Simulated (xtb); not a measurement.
The xtb input, for benzene in a triplet state at a puckered geometry (an excited state; the ground state is a planar singlet):
```
$ xtb mol.xyz --gfn 1 --uhf 2 --json

# file mol.xyz
12

C     -0.84506378     1.12846096     0.22175988
C     -1.39443514    -0.06865515    -0.09830087
C     -0.57097837    -1.20700359    -0.30573960
C      0.82993445    -1.12351932    -0.08797213
C      1.40682046     0.06054851     0.23221639
C      0.60278941     1.27193957     0.08684995
H     -1.44888616     1.98096673     0.49236662
H     -2.46819299    -0.19836118    -0.08793953
H     -1.03058254    -2.17716369    -0.40813274
H      1.40885967    -2.03697827    -0.06993663
H      2.44694749     0.13344312     0.51045673
H      0.91745239     1.92746746    -0.72969618
```

Question: What does this run give for the Mulliken partial charges in atom order, dipole moment, total energy?

Answer: 
```
Property                                                                                                                                     Value
-----------------------------  -------------------------------------------------------------------------------------------------------------------
partial charges in atom order  C1 -0.02, C2 -0.02, C3 -0.05, C4 -0.02, C5 -0.02, C6 -0.06, H7 0.03, H8 0.03, H9 0.03, H10 0.03, H11 0.03, H12 0.04
dipole moment                                                                                                                               0.33 D
total energy                                                                                                                           -15.7410 Eh
```
